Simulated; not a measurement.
The input:
Input:
```yaml
crystal:
  periodic: [false, false, false]
  atoms:
    - {symbol: C, position_ang: [1.17235399, -0.51759579, 0.06293167]}
    - {symbol: Si, position_ang: [-0.45520809, 0.16575315, -0.02265336]}
    - {symbol: H, position_ang: [2.03284901, 0.15627040, 0.05580559]}
    - {symbol: H, position_ang: [-1.16628321, 1.45656207, -0.11024969]}
    - {symbol: H, position_ang: [-1.52777651, -0.82780188, -0.00599886]}
basis:
  gaussian:
    orbitals: cc-pVTZ
hamiltonian:
  xc: hf
magnetization: {spin_polarized: true, initial_magnetization: 1}
```

### Question
What <S^2> does HF/cc-pVTZ give?

### Answer
1.297

### Question
What is the computed number of basis functions (HF/cc-pVTZ)?

### Answer
106

### Question
Give the total energy at the level HF/cc-pVTZ.

### Answer
-328.4332 Eh
